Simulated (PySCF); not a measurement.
# Zero-point energy and free energy from harmonic frequencies

System: C₃ (SMILES [C]=C=[C]), singlet, at the geometry optimised at the base level. Level: PySCF with PBE/6-31G*, frequencies. Sums are taken with unrounded values, so a last digit can differ.

Electronic energy -113.892171 Eh; harmonic frequencies (cm⁻¹, unscaled): 111, 111, 1190, 2081. At 298.15 K and 1 atm the ideal-gas enthalpy is -113.879465 Eh and the entropy 56.22 cal/(mol K).

Question: Work out the zero-point energy, the thermal part of the enthalpy and the Gibbs energy.

Answer: The frequencies add up to 3492 cm⁻¹; half of that over 219474.6 cm⁻¹/Eh is 0.00796 Eh = 4.99 kcal/mol (the program: 4.99). H - E - ZPE = 2.98 kcal/mol comes from translation, rotation, pV and thermally filled vibrations (RT = 0.592 kcal/mol). TS = 298.15 × 56.22/1000 = 16.76 kcal/mol = 0.02671 Eh, so G = H - TS = -113.90618 Eh.
